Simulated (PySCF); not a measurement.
B(H)3(PH3) (BH₆P), SMILES B.P (of its parts, which are bonded in the computed structure), neutral, multiplicity 1. Coordinates come from a PBE-D3(BJ)/def2-TZVP optimisation. The isomer is the one that the SMILES or the coordinates give; other isomers of the formula were not compared.

Method: PBE-D3(BJ)/def2-TZVP in PySCF.

Harmonic wavenumbers (cm⁻¹): 244, 367, 367, 575, 802, 802, 980, 1047, 1083, 1083, 1103, 1103, 2387, 2398, 2398, 2404, 2492, 2492. Rotational constants (GHz): 56.65, 10.84, 10.84; symmetry number 3.

### Question
Work out the zero-point energy and the ideal-gas rigid-rotor harmonic-oscillator thermochemistry at 298.15 K and 1 atm.

### Answer
ZPE = ½ Σ hcν = ½ × 24128 cm⁻¹ = 34.49 kcal/mol. H − E(el) = 37.92 kcal/mol. Entropy in cal/(mol K): translation 37.52, rotation 19.22, vibration 5.30, total 62.04. G − E(el) = 19.42 kcal/mol. Cp = 17.07 cal/(mol K).
